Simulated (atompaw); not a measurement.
Cutoff test, Sm (Z = 62), PAW (atompaw)

atompaw 4.2.0.5 input, output lines left out:

```
Sm 62
GGA-PBE scalarrelativistic loggrid 2001 logderivrange -5 5 251
6 6 5 4 0 0
6 1 0
5 2 0
4 3 6
0 0 0
c
c
c
c
v
v
c
c
c
v
v
c
c
v
v
3
2.80 2.20 2.50 1.45
n
n
y
2.35
n
y
0.35
n
custom polynom vanderbiltortho besselshape
bessel
2.55
2.80
1.80
2.80
2.80
2.45
1.45
1.45
```

The pseudo-atom Hamiltonian at the reference potential is diagonalised in spherical Bessel functions j_l(qr) that vanish at 20 bohr, with q² up to the cutoff. All-electron valence levels (Ry): 5s -3.1803, 6s -0.2633, 5p -1.7075, 6p -0.0888, 5d -0.1237, 4f -0.1817.

Q: How do the lowest levels (Ry) of each channel move with the cutoff, and are there ghosts?

A:

```csv
cutoff (Ry),s #1,s #2,s #3,p #1,p #2,d #1,f #1,f #2,Σ f·Δε (mRy)
8,-3.1791,-0.2632,0.0013,-1.5614,-0.0883,-0.1188,0.0911,0.2000,2516.2
18,-3.1803,-0.2633,0.0012,-1.7069,-0.0887,-0.1236,0.0911,0.1997,1640.0
40,-3.1803,-0.2633,0.0012,-1.7075,-0.0887,-0.1237,-0.0898,0.0914,551.0
60,-3.1803,-0.2633,0.0012,-1.7075,-0.0887,-0.1237,-0.1767,0.0913,29.5
110,-3.1803,-0.2633,0.0012,-1.7075,-0.0887,-0.1237,-0.1813,0.0913,2.2
180,-3.1803,-0.2633,0.0012,-1.7075,-0.0887,-0.1237,-0.1816,0.0913,0.3
400,-3.1803,-0.2633,0.0012,-1.7075,-0.0887,-0.1237,-0.1817,0.0913,0.0
```

Result: no extra level below or beside the all-electron valence levels (s, p, d, f tested); 10 mRy is reached at 90 Ry and 1 mRy at 140 Ry.

Cost: the atompaw run behind this took 11 s of wall time on one thread (processor not recorded).
